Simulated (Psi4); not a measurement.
**MP2, SCS-MP2 and SOS-MP2 from spin components**

System: CHO (SMILES [CH-]=O), charge -1, singlet, at the geometry of formaldehyde with one H taken away, not relaxed for the anion (a gas-phase anion, which may not be bound at this level). Level: MP2/STO-3G (Psi4). Sums are taken with unrounded values, so a last digit can differ.

The Psi4 input:
```
memory 2 GB

molecule {
-1 1
O     0.00000000    0.31146300    1.00926000
C     0.00000000    0.31146300   -0.21085500
H     0.00000000   -0.62292700   -0.79840500
}

set {
  basis sto-3g
  freeze_core true
}

energy('mp2')
print_variables()
```

It gave an SCF energy of -111.498530 Eh, a same-spin correlation energy of -0.016846 Eh and an opposite-spin one of -0.073843 Eh.

Task: Work out the MP2, SCS-MP2 (6/5 and 1/3) and SOS-MP2 (1.3 and 0) correlation and total energies.

Result: MP2: -0.073843 + (-0.016846) = -0.090689 Eh, total -111.589219 Eh, as the program printed. SCS-MP2: 1.2 × (-0.073843) + (-0.016846)/3 = -0.094227 Eh, total -111.592757 Eh. SOS-MP2: 1.3 × (-0.073843) = -0.095996 Eh, total -111.594526 Eh. Opposite spins carry 81 % of the MP2 correlation; same-spin pairs are already kept apart by exchange.
